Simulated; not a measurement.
Dispersion coefficients C6 (hartree bohr^6) between ground-configuration atoms and ions, from the Casimir-Polder integral (3/pi) of alpha_A(iw) alpha_B(iw). All-electron calculation, non-relativistic Kohn-Sham, LDA (Slater exchange, Perdew-Wang correlation), spin-unpolarised, spherical densities, point nucleus. Program: a radial shooting solver on a logarithmic mesh with Libxc functionals. Response by self-consistent Sternheimer equations with the Hartree and adiabatic LDA kernel.

| C6 | Ne | Mg2+ | Al3+ | Si4+ | P5+ | S6+ | Cl7+ | Ar8+ |
|---|---|---|---|---|---|---|---|---|
| Ne | 7.396 |  |  |  |  |  |  |  |
| Mg2+ | 1.944 | 0.6243 |  |  |  |  |  |  |
| Al3+ | 1.181 | 0.4030 | 0.2659 |  |  |  |  |  |
| Si4+ | 0.7637 | 0.2729 | 0.1834 | 0.1285 |  |  |  |  |
| P5+ | 0.5175 | 0.1918 | 0.1308 | 0.09287 | 0.06792 |  |  |  |
| S6+ | 0.3638 | 0.1388 | 0.09588 | 0.06885 | 0.05087 | 0.03845 |  |  |
| Cl7+ | 0.2636 | 0.1030 | 0.07187 | 0.05212 | 0.03886 | 0.02961 | 0.02298 |  |
| Ar8+ | 0.1957 | 0.07797 | 0.05492 | 0.04016 | 0.03019 | 0.02317 | 0.01810 | 0.01435 |

Static polarisabilities (bohr^3): Ne ([Ne]) 3.052, Mg2+ ([Ne]) 0.5136, Al3+ ([Ne]) 0.2834, Si4+ ([Ne]) 0.1716, P5+ ([Ne]) 0.1109, S6+ ([Ne]) 0.07518, Cl7+ ([Ne]) 0.05295, Ar8+ ([Ne]) 0.03846. The combination rule 2 Ca Cb / ((alpha_b/alpha_a) Ca + (alpha_a/alpha_b) Cb) gives 0.1831 for Al3+-Si4+, against 0.1834 from the integral.

Cost: 8 timed runs behind this took 0.13 s of wall time each, on one thread (processor not recorded).
